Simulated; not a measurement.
One change: `NC#C[O][GeH3]` becomes `CC#C[O][GeH3]`.

PBE0-D4/def2-TZVP geometries, multiplicity 1. Each molecule was computed in one conformer, which needn't be the lowest.

Scalar relativity is left out up to krypton.

```json
{"property": "HOMO–LUMO gap (ωB97M-V/def2-TZVPP) / eV", "`NC#C[O][GeH3]`": "9.58"}
{"property": "size of the dipole moment (PBE/def2-TZVPP) / D", "`NC#C[O][GeH3]`": "2.66"}
{"property": "HOMO–LUMO gap (PBE0/def2-TZVPP) / eV", "`NC#C[O][GeH3]`": "5.55"}
{"property": "HOMO–LUMO gap (PBE/def2-TZVPP) / eV", "`NC#C[O][GeH3]`": "3.46"}
{"property": "HOMO energy (ωB97M-V/def2-TZVPP) / eV", "`NC#C[O][GeH3]`": "-7.96"}
{"property": "size of the dipole moment (B3LYP/def2-TZVPP) / D", "`NC#C[O][GeH3]`": "2.81"}
```

(1) What does the change do to each property? (Estimate.)

## Answers

(1) The calculation gave: 
```tsv
property	`CC#C[O][GeH3]`	shift
HOMO–LUMO gap (ωB97M-V/def2-TZVPP) / eV	10.21	0.63
size of the dipole moment (PBE/def2-TZVPP) / D	1.99	-0.67
HOMO–LUMO gap (PBE0/def2-TZVPP) / eV	6.14	0.59
HOMO–LUMO gap (PBE/def2-TZVPP) / eV	4.00	0.54
HOMO energy (ωB97M-V/def2-TZVPP) / eV	-8.68	-0.72
size of the dipole moment (B3LYP/def2-TZVPP) / D	2.07	-0.74
```

With PBE0 the HOMO falls by 0.69 eV and the LUMO falls by 0.11 eV, so the gap widens by about 0.58 eV. PBE moves the HOMO by -0.67 eV and ωB97M-V by -0.72 eV. Dipoles are sizes alone; their direction can turn.

B3LYP here is the variant with VWN-RPA as its local correlation; programs differ in this.

Positive LUMOs are unbound, so they and the gaps depend on the basis.

Wall-clock times of runs on species here (10 to 11 atoms): PBE0-D4/def2-TZVPP single point (2 runs), 2.4 to 3.3 s each; wB97M-V/def2-TZVPP single point (2 runs), 8.5 to 13 s each; PBE0-D4/def2-TZVP relaxation (2 runs), 20 to 26 s each. They ran on 4 threads of Arm Neoverse V1 or Arm Neoverse V2. The hosts were shared, so the times are rough. The program was a development build.
